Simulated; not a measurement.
The numbers below are computed, except where a source is named.
Species: a nucleus of charge 90.6 with 90 electrons. Configuration: [Rn] 5f2 7s2. Level of theory: Dirac Kohn-Sham, PBE, spin-unpolarised, spherical densities, finite nucleus; open shells are shared between the two j in proportion to 2j + 1; Fermi nuclear charge, rms radius 5.6995 fm (a radial shooting solver on a logarithmic mesh with Libxc functionals).

Normalised radial functions P(r) = r R(r) (large component), r in bohr:

```
   r/bohr * 5f5/2 (the largest magnitude, 0.795, reaches the edge; | marks zero)
0.0008969                             *
 0.001235                             *
 0.001687                             *
 0.002324                             *
   0.0032                             *
 0.004407                             *
 0.006069                             *
 0.008358                             *
  0.01142                             *
  0.01572                             *
  0.02165                             *
  0.02982                             *
  0.04107                             *
  0.05655                             |*
  0.07788                             |  *
   0.1064                             |    *
   0.1465                             |        *
   0.2018                             |           *
   0.2779                             |           *
   0.3827                             |     *
    0.527                      *      |
   0.7199          *                  |
   0.9914  *                          |
    1.365  *                          |
     1.88        *                    |
    2.589                *            |
    3.566                      *      |
    4.872                          *  |
    6.709                            *|
    9.239                             *
    12.72                             *
```

5f5/2: eigenvalue -5.207 eV, 1 radial node at r = 0.451 bohr, <r> = 1.66 bohr, 90 % of the charge inside 2.79 bohr.

Run time: the run behind this took 0.27 s of wall time on one thread (processor not recorded).
